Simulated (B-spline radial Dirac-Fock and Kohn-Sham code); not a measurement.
# Scattering functions of Cm³⁸⁺

System: the Cm³⁸⁺ ion, [Kr] 4d10 4f12.

The run's input, task.json:

```json
{"items": [{
  "Z": 96,
  "q": 38,
  "cfg": [[1, 0, 2], [2, 0, 2], [2, 1, 6], [3, 0, 2], [3, 1, 6], [3, 2, 10], [4, 0, 2], [4, 1, 6], [4, 2, 10], [4, 3, 12]],
  "A": 247,
  "rrms": 5.8153,
  "do": ["scatter"],
  "s": [0.0, 0.08, 0.1, 0.13, 0.15, 0.19, 0.23, 0.28, 0.34, 0.42, 0.51, 0.63, 0.77, 0.94, 1.15, 1.4, 1.71, 2.1, 2.56, 3.14, 3.84, 4.69, 5.74],
  "pz": [0, 0.1, 0.2, 0.3, 0.4, 0.5, 0.6, 0.8, 1.0, 1.2, 1.4, 1.6, 1.8, 2.0, 2.5, 3.0, 4.0, 5.0, 7.0, 10.0, 15.0, 20.0, 30.0, 40.0, 60.0, 100.0],
  "hv_scatter": [1000, 8047.8, 17479.3, 30000, 50000, 100000, 200000, 1000000]
}]}
```

Command: `python xray_run.py task.json out`

Method: Dirac-Fock densities. Computed with a radial B-spline solver. f₀ is the Fourier transform of the spherical electron density, S the Waller-Hartree incoherent function, and s = sin θ/λ.

```csv
s (Å⁻¹),f₀,S
0,58.000,0.000
0.08,57.823,0.124
0.1,57.724,0.194
0.13,57.535,0.327
0.15,57.382,0.434
0.19,57.013,0.692
0.23,56.562,1.006
0.28,55.887,1.473
0.34,54.923,2.135
0.42,53.401,3.168
0.51,51.406,4.500
0.63,48.381,6.476
0.77,44.507,8.941
0.94,39.619,11.976
1.15,33.801,15.560
1.4,27.789,19.429
1.71,22.169,23.643
2.1,17.721,28.268
2.56,14.801,32.960
3.14,12.430,37.692
3.84,9.967,41.813
4.69,7.535,45.276
5.74,5.745,48.274
```

f₀ starts at the number of electrons, 58, and has fallen to half at s ≈ 1.35 Å⁻¹. The sum of ⟨r²⟩ over the electrons is 3.757 bohr².
